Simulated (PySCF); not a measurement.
Isomers of C4H3NO3, one conformer each. Theory: core-valence-separated Tamm–Dancoff BHandHLYP/aug-pcX-1 (pcseg-1 on H) in PySCF, non-relativistic, gas phase, PBE0-D3(BJ)/def2-SVP geometry. BHandHLYP without relativity tends to put these K edges a few eV too low, so spacings mean more than positions.

P. `O=[N+]([O-])C1=CC=CO1`
Q. `O=COc1cnoc1`

Main lines, eV (oscillator strength):
1. C K: 283.7 (0.059), 284.2 (0.066), 285.0 (0.084), 285.6 (0.058), 287.1 (0.025); N K: 397.9 (0.060), 401.0 (0.072); O K: 529.3 (0.048), 532.8 (0.032), 533.4 (0.021), 535.2 (0.007), 535.5 (0.052)
2. C K: 282.8 (0.052), 283.8 (0.053), 284.0 (0.063), 284.7 (0.011), 285.1 (0.033); N K: 400.7 (0.074), 407.5 (0.008), 408.0 (0.034), 408.8 (0.011); O K: 528.7 (0.040), 528.8 (0.040), 532.4 (0.028), 535.6 (0.006), 536.1 (0.028)
Listed: the first five lines at most of each edge with a tenth or more of its strongest line's intensity; roots within 0.03 eV on the same or equivalent atoms are summed. Only the lowest roots were sought, and the top ones are left out.

Question: Which spectrum belongs to which isomer?

Answer: 1 = Q, 2 = P.
- P: first C line listed at 282.8 eV, hole on the aromatic CH carbon (1s→π*); first N line listed at 400.7 eV, hole on the nitro nitrogen (1s→π*); first O line listed at 528.7 eV, hole on the nitro oxygen (1s→π*).
- Q: first C line listed at 283.7 eV, hole on the aromatic CH next to a ring nitrogen (1s→π*); first N line listed at 397.9 eV, hole on the pyridine-type nitrogen (1s→π*); first O line listed at 529.3 eV, hole on the ester carbonyl oxygen (1s→π*).

Question: What are the ground-state energies of the isomers at BHandHLYP/aug-pcX-1 (pcseg-1 on H), relative to the lowest?

Answer: P 184.3, Q 0.0 kJ/mol (electronic energies on these geometries, no dispersion or zero-point terms).

Time and hardware: of two timed runs behind this (inputs of 11 atoms), the shorter took 32 s of wall time and the longer 33 s, on one thread (processor not recorded).
